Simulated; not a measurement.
Reactions of `[CH3][GeH2][CH2]Cl`.

Program: an electronic-structure code. Geometries: PBE0-D4/def2-TZVP. ΔE: electronic, gas phase. CCSD(T)/CBS adds triple-zeta CCSD(T) − MP2 to the extrapolated MP2 energy (def2 sets, frozen cores). This one scheme is used for every species. Functionals use def2-TZVPP. def2 core potentials past Kr. For Ge, Se, Te outer-core shells are correlated without core-valence functions, which leaves a few kJ/mol of doubt a bond. Scalar relativity is left out up to krypton. Each species was taken in one conformer, which may not be the lowest.

```csv
reaction,CCSD(T)/CBS(def2) (kcal/mol)
`[CH3][GeH2][CH2]Cl` → `[CH3][GeH]([CH3])[Cl]`,-38.5
`[CH3][GeH2][CH2]Cl` + H₂O → `[OH][GeH2][CH2]Cl` + CH₄,-9.4
`[CH3][GeH2][CH2]Cl` → `CCCl` + `[GeH2]`,42.1
`[CH3][GeH2][CH2]Cl` + `OCOB[SeH]` → `Cl[CH2][GeH2][SeH]` + `CBOCO`,?
`[CH3][GeH2][CH2]Cl` → `C[CH](Cl)[GeH3]`,6.3
`[CH3][GeH2][CH2]Cl` + `CC(F)F` → `CC(F)(F)CCl` + `[CH3][GeH3]`,1.6
`[CH3][GeH2][CH2]Cl` + `C[CH2][AlH][CH3]` → `[CH3][AlH][GeH2][CH3]` + `CCCCl`,-6.0
`[CH3][GeH2][CH2]Cl` + H₂ → `Cl[CH2][GeH3]` + CH₄,?
`[CH3][GeH2][CH2]Cl` + H₂Te → `[CH3][GeH2][TeH]` + `CCl`,-20.9
`[CH3][GeH2][CH2]Cl` + `C=N` → `C=[N][GeH2][CH3]` + `CCl`,?
```

(1) Fill in the missing values. (An estimate is asked.)

Largest T1 diagnostic: 0.012, for `CBOCO`.

## Answers

(1) The calculation gave: `[CH3][GeH2][CH2]Cl` + `OCOB[SeH]` → `Cl[CH2][GeH2][SeH]` + `CBOCO`: -3.2 kcal/mol; `[CH3][GeH2][CH2]Cl` + H₂ → `Cl[CH2][GeH3]` + CH₄: -7.7 kcal/mol; `[CH3][GeH2][CH2]Cl` + `C=N` → `C=[N][GeH2][CH3]` + `CCl`: -4.6 kcal/mol.

Wall-clock times of runs on species here (2 to 13 atoms): PBE0-D4/def2-TZVPP single point (24 runs), 0.05 to 5.5 s each; PBE0-D4/def2-TZVP relaxation (24 runs), 0.15 to 61 s each; CCSD(T)/def2-TZVPP single point (24 runs), 0.1 s to 7.6 min each; PBE0-D4/def2-TZVP vibrational analysis (17 runs), 0.15 s to 3.3 min each. They ran on 2 to 4 threads of various Arm Neoverse and Intel Xeon processors (where recorded). Some hosts were shared, so the times are rough. The program was a development build.
